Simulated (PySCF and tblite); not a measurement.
Results of a calculation; reference values are marked as such.
C₆H₈ClNO, numbered as in [CH3:1][CH:2]([CH3:3])[c:4]1[n:5][cH:6][o:7][c:8]1[Cl:9].

Search: ETKDG and KDG, MMFF94s, GFN2-xTB, 60 starts; geometries at GFN2-xTB. Weights use CAM-B3LYP-D3(BJ)/pcSseg-1 (IEF-PCM, tetrahydrofuran) energies plus GFN2-xTB zero-point and thermal terms (modes under about 100 cm⁻¹ blended into free rotors). Symmetry numbers and mirror images are counted. Conformers within 2.5 kcal/mol (GFN2-xTB free energy) were kept, 2 at most. Run with PySCF (density fitting) and tblite.

Rotational constants are equilibrium values for the commonest isotopes; dipoles come from the energy level named and are polarised by its solvent model.

Torsions listed: C1–C2–C4–N5.

| conformer | shape | symmetry | weight % |
| --- | --- | --- | --- |
| 1 | -61° | Cs | 94.7 |
| 2 | 118° | Cs | 5.3 |

Sets of constants, in random order:

```csv
set,A (MHz),B (MHz),C (MHz),abs μa (D),abs μb (D),abs μc (D)
P,1708,1355,901,0.03,0.29,0.00
Q,1893,1130,833,0.13,0.14,0.00
```

Q: Match each set to its conformer.

A: P is conformer 2, Q is conformer 1.

Time and hardware: the calculation behind this (17 atoms in its input) took 97 s of wall time on one thread of Arm Neoverse V1. The host was shared with other jobs.
